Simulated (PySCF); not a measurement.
# Po⁺ (polonium, charge +1): UHF calculation

Configuration: [Xe] 4f14 5d10 6s1 6p3 6d1, high-spin 6D determinant (an excited configuration). Calculation: PySCF 2.14, in aug-cc-pwCVTZ-PP with ECP60MDF; scalar relativity through the core potential.

- Total energy: -235.799887 hartree
- One-electron energy: -400.8721 hartree
- Hartree (Coulomb) energy: 182.0908 hartree
- Exchange energy: -17.0186 hartree
- ⟨S²⟩: 8.7556
- ⟨L²⟩: 6.044
- Sum of ⟨r⟩: 32.79 bohr
- Sum of ⟨r²⟩: 67.97 bohr²
- Traceless quadrupole moment −½Σ⟨3z² − r²⟩ along its main axis: 5.56 e·bohr²

```tsv
shell	electrons	mean orbital energy (hartree)	spread (hartree)	rms radius, mean of both spins (bohr)
5s α	1	-7.73790	0	0.875
5s β	1	-7.69187	0	0.875
5p α	3	-5.17137	0.00072	0.988
5p β	3	-5.14023	0.00522	0.988
5d α	5	-2.05647	0.00942	1.25
5d β	5	-2.01469	0.00772	1.25
6s α	1	-1.36368	0	2.16
6p α	3	-0.78835	0.00436	2.65
6d α	1	-0.27858	0	4.40
```

Energies and moments cover only the electrons outside the core potential. Spin-orbit coupling is strong in this species (close to jj coupling), so the high-spin LS determinant is a model state, not a physical level. The outer electron is Rydberg-like, and this basis confines it to a smaller radius and binds it less than a complete one would.
